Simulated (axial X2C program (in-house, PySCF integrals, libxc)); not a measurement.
## BkF: the levels of the configuration f9 s1

Calculated with an axial X2C code built on PySCF integrals: two-component X2C with atomic mean-field Coulomb and Gaunt terms, basis Bk dyall-v3z, F dyall-av3z (cores contracted in-house). Orbitals come from Hartree–Fock averaged over the configuration Bk f9 s1; CI then distributes these electrons over the f, s shells of Bk.

R = 2.119 Å (near the minimum of the configuration average).

Active spinors (ω > 0):

```json
{"shell": "f", "ω": "5/2", "ε (eV)": "-3.78", "character": "100% Bk f"}
{"shell": "f", "ω": "3/2", "ε (eV)": "-3.64", "character": "100% Bk f"}
{"shell": "f", "ω": "1/2", "ε (eV)": "-3.50", "character": "99% Bk f"}
{"shell": "f", "ω": "7/2", "ε (eV)": "-2.41", "character": "100% Bk f"}
{"shell": "f", "ω": "5/2", "ε (eV)": "-2.30", "character": "100% Bk f"}
{"shell": "f", "ω": "3/2", "ε (eV)": "-2.18", "character": "99% Bk f"}
{"shell": "f", "ω": "1/2", "ε (eV)": "-2.07", "character": "98% Bk f"}
{"shell": "s", "ω": "1/2", "ε (eV)": "-2.58", "character": "78% Bk s, 10% Bk p, 5% Bk d"}
```

Lowest levels of this model:

| Ω | energy (cm⁻¹) | g∥ | μ (D) | configuration |
| --- | --- | --- | --- | --- |
| 8 | 0 | 21.59 | -4.02 | 100% f9 s1 |
| 7 | 605 | 18.55 | -3.96 | 100% f9 s1 |
| 6 | 1100 | 15.76 | -3.90 | 100% f9 s1 |
| 5 | 1467 | 13.11 | -3.86 | 100% f9 s1 |
| 4 | 1720 | 10.50 | -3.84 | 99% f9 s1 |
| 3 | 1877 | 7.90 | -3.85 | 100% f9 s1 |
| 2 | 1962 | 5.29 | -3.87 | 100% f9 s1 |
| 1 | 2002 | 2.66 | -3.88 | 100% f9 s1 |
| 0 | 2013 | 0.00 | -3.89 | 100% f9 s1 |
| 7 | 2033 | 17.90 | -4.02 | 100% f9 s1 |
| 6 | 2590 | 15.23 | -3.94 | 99% f9 s1 |
| 5 | 3081 | 12.59 | -3.88 | 100% f9 s1 |
| 4 | 3437 | 10.04 | -3.86 | 100% f9 s1 |
| 3 | 3645 | 7.56 | -3.86 | 100% f9 s1 |
| 2 | 3744 | 5.06 | -3.87 | 100% f9 s1 |
| 1 | 3781 | 2.53 | -3.89 | 100% f9 s1 |
| 0 | 3790 | 0.00 | -3.89 | 99% f9 s1 |
| 7 | 6617 | 18.51 | -3.94 | 100% f9 s1 |
| 6 | 6931 | 15.15 | -3.90 | 100% f9 s1 |
| 5 | 7300 | 11.96 | -3.87 | 99% f9 s1 |
| 4 | 7663 | 9.50 | -3.85 | 100% f9 s1 |
| 6 | 7675 | 15.80 | -3.82 | 98% f9 s1 |
| 3 | 7847 | 8.20 | -3.86 | 100% f9 s1 |
| 2 | 7940 | 5.71 | -3.87 | 100% f9 s1 |
| 5 | 7945 | 13.31 | -3.88 | 100% f9 s1 |
| 4 | 8006 | 10.69 | -3.89 | 99% f9 s1 |
| 1 | 8017 | 2.90 | -3.88 | 100% f9 s1 |
| 0 | 8049 | 0.00 | -3.88 | 100% f9 s1 |
| 3 | 8257 | 6.84 | -3.87 | 99% f9 s1 |
| 2 | 8589 | 4.30 | -3.85 | 99% f9 s1 |

g∥ is the magnitude of 2⟨Lz + ge Sz⟩ for the +Ω component. μ is positive if the F end is positive.

(1) From Ω and g∥ of the lowest level, whose 2⟨Lz + ge Sz⟩ is positive, find ⟨Sz⟩ and ⟨Lz⟩ (ge = 2.0023).

Occupations of the active spinors in the lowest level by ω, shell by shell in order of energy: -7/2: 0.00; -5/2: 0.96 0.04; -3/2: 0.91 0.09; -1/2: 0.82 0.18 0.00; 1/2: 0.65 0.35 1.00; 3/2: 1.00 1.00; 5/2: 1.00 1.00; 7/2: 1.00. The leading determinant has weight 0.49 among 106.

This point took 3.8 s on 1 thread of Arm Neoverse V1, on a shared host.

There is no dynamic correlation: spin–orbit spacings and, for f shells, spacings inside one term are the most reliable numbers, splittings between terms come out too wide, and energies between configurations are not reliable, so the lowest level need not be the ground state of the molecule. At most 4 roots were kept for each Ω > 0 (twice that for Ω = 0) within 2.2 eV of the lowest, so higher up levels can be missing between those listed; levels with Ω > 0 are doubly degenerate and listed once, Ω = 0 levels singly.

Results:

(1) Ω = ⟨Lz⟩ + ⟨Sz⟩ = 8 and ⟨Lz⟩ + ge⟨Sz⟩ = 10.795, so ⟨Sz⟩ = 2.79 and ⟨Lz⟩ = 5.21.
